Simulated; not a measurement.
Reaction (formal exchange of groups at a Zn–C bond): `[F][Zn][CH2][SeH]` + `[OH][AlH2]` → `[OH][AlH][Zn][F]` + `C[SeH]`

Gas-phase electronic energies from the program, PBE0-D4/def2-TZVP geometries. CBS: MP2 limit from def2 TZ/QZ plus the TZ coupled-cluster correction, frozen cores. This one scheme is used for every species. Functionals use def2-TZVPP. For Se outer-core shells are correlated without core-valence functions, which leaves a few kJ/mol of doubt a bond. Scalar relativity is left out up to krypton. One conformer a species, not always the lowest.

```
             level  ΔE (kJ/mol)  difference from CCSD(T)/CBS
       LDA (SPW92)        -65.5                         -5.7
            PBE-D4        -70.8                        -11.0
      CAM-B3LYP-D4        -64.6                         -4.8
           ωB97M-V        -64.0                         -4.2
              PBE0        -71.4                        -11.6
      MP2/def2-SVP        -49.7                         10.1
  CCSD(T)/def2-SVP        -58.3                          1.5
SCS-MP2/def2-TZVPP        -52.2                          7.6
SCS-MP2/def2-QZVPP        -53.5                          6.3
     MP2/CBS(def2)        -51.0                          8.8
       CCSD(T)/CBS        -59.8                            0
```

Q: What do rigid-rotor, harmonic-oscillator terms from PBE0-D4/def2-TZVP frequencies (298.15 K, 1 bar) make of the CCSD(T)/CBS value? (Estimate.)

A: The calculation gave: ΔZPE = +11.5 kJ/mol, ΔH = -47.8 kJ/mol, ΔS = 9 J/(mol·K), ΔG = -50.4 kJ/mol.

Largest T1 diagnostic among the species: 0.016.

The D4 term adds +3.5 kJ/mol with B3LYP and +1.8 kJ/mol with PBE0; it sums over pairs of atoms, weighted by their polarisabilities, and B3LYP, whose exchange is more repulsive, gets the larger term. In def2-TZVPP, CCSD(T) changes the Hartree–Fock value by +14.3 kJ/mol (the triples alone add +2.0 kJ/mol) and MP2 changes it by +23.2 kJ/mol.

B3LYP here is the variant with VWN-RPA as its local correlation; programs differ in this.

CCSD(T)/CBS has its own doubt, a few kJ/mol and more with outer-core shells, so smaller differences from it don't rank the levels.

Wall times of runs on species here (5 to 7 atoms): CCSD(T)/def2-SVP single point (2 runs), 0.51 to 1.3 s each on 2 threads; PBE0-D4/def2-TZVPP single point (4 runs), 0.7 to 3.8 s each on 2 to 4 threads; B3LYP-D4/def2-TZVPP single point (4 runs), 0.85 to 6 s each on 2 to 4 threads; MP2/def2-QZVPP single point, 9.5 s on 2 threads; PBE0-D4/def2-TZVP relaxation (4 runs), 2.9 to 54 s each on 2 to 4 threads; PBE0-D4/def2-TZVP vibrational analysis (4 runs), 22 s to 2.5 min each on 2 to 4 threads. The processor was Arm Neoverse V1 (where recorded). Some hosts were shared, and the program was a development build.
